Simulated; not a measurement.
Bk IV, configuration [Rn] 5f8. All-electron calculation, non-relativistic Kohn-Sham, r2SCAN, spin-polarised, spherical densities, point nucleus; open shells are filled with parallel spins first (spin-orbit coupling, left out, can overturn this in heavy ions); meta-GGA in the generalised Kohn-Sham scheme; relativity is left out, which matters for an element this heavy. Program: a radial shooting solver on a logarithmic mesh with Libxc functionals.

Normalised radial functions P(r) = r R(r), r in bohr:

| r | 6s up | 6p down | 5f down |
|---|---|---|---|
| 0.001246 | 0.0401 | 0.0013 | 0.0000 |
| 0.001951 | 0.0584 | 0.0031 | 0.0000 |
| 0.003029 | 0.0810 | 0.0072 | 0.0000 |
| 0.004703 | 0.1046 | 0.0159 | 0.0000 |
| 0.007303 | 0.1188 | 0.0337 | 0.0000 |
| 0.01134 | 0.1026 | 0.0661 | 0.0003 |
| 0.01775 | 0.0277 | 0.1153 | 0.0013 |
| 0.02756 | -0.1021 | 0.1587 | 0.0061 |
| 0.04279 | -0.1912 | 0.1319 | 0.0255 |
| 0.06644 | -0.0597 | -0.0345 | 0.0896 |
| 0.1032 | 0.2314 | -0.2196 | 0.2475 |
| 0.1602 | 0.1182 | -0.0548 | 0.4776 |
| 0.2507 | -0.3569 | 0.3083 | 0.5066 |
| 0.3893 | 0.0426 | -0.0278 | -0.0199 |
| 0.6044 | 0.5258 | -0.4630 | -0.8020 |
| 0.9385 | -0.3875 | 0.2191 | -1.0218 |
| 1.457 | -0.9790 | 0.8926 | -0.6605 |
| 2.281 | -0.4637 | 0.5991 | -0.2513 |
| 3.541 | -0.0626 | 0.1323 | -0.0490 |
| 5.499 | -0.0016 | 0.0072 | -0.0033 |

6s up: eigenvalue -65.663 eV, 5 radial nodes at r = 0.0197, 0.0728, 0.178, 0.381, 0.813 bohr, <r> = 1.53 bohr, 90 % of the charge inside 2.17 bohr. 6p down: eigenvalue -46.818 eV, 4 radial nodes at r = 0.0620, 0.170, 0.382, 0.850 bohr, <r> = 1.74 bohr, 90 % of the charge inside 2.49 bohr. 5f down: eigenvalue -36.123 eV, 1 radial node at r = 0.385 bohr, <r> = 1.09 bohr, 90 % of the charge inside 1.72 bohr.

The calculation behind this took 0.31 s (wall time) on one thread (processor not recorded).
